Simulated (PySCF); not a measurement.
CH₇InO, neutral, multiplicity 1. Atoms are numbered in the order given.

```xyz
10

In     0.6710     0.1691     0.2356
H      1.2753    -1.4579     0.2125
H      1.2388     1.3426    -0.9196
H     -0.1703     0.7379     1.6551
C     -2.4622    -0.7935    -0.3807
O     -1.3274    -0.2272    -1.0098
H     -2.8947    -0.1183     0.3760
H     -2.1285    -1.7110     0.1212
H     -3.2308    -1.0613    -1.1231
H     -1.5780     0.5631    -1.5021
```
Charge 0, spin multiplicity 1.

The structure is a stationary point at PBE0-D3(BJ)/def2-SVP. The def2 effective core potentials stand for the cores of In; spin–orbit coupling is left out.

Computed with C-PCM-B3LYP/def2-SVP (PySCF).

The values are the electrostatic part of the solvation free energy, E(continuum) − E(gas) at the gas-phase geometry, in a cavity of scaled van der Waals radii (PySCF's table); cavitation and dispersion terms are not included. A continuum can't describe solvent molecules that bind to the metal. In vacuum the orbital gap is 6.54 eV. The dipole moment in vacuum is 4.05 D.

Computed values in water (ε = 78.36), acetone (ε = 20.49), ethanol (ε = 24.85):
```
solvent      ε  ΔG(elec) (kcal/mol)  dipole (D)  gap (eV)
-------  -----  -------------------  ----------  --------
water    78.36                 -7.9        4.71      7.02
acetone  20.49                 -7.6        4.68      7.01
ethanol  24.85                 -7.6        4.69      7.01
```
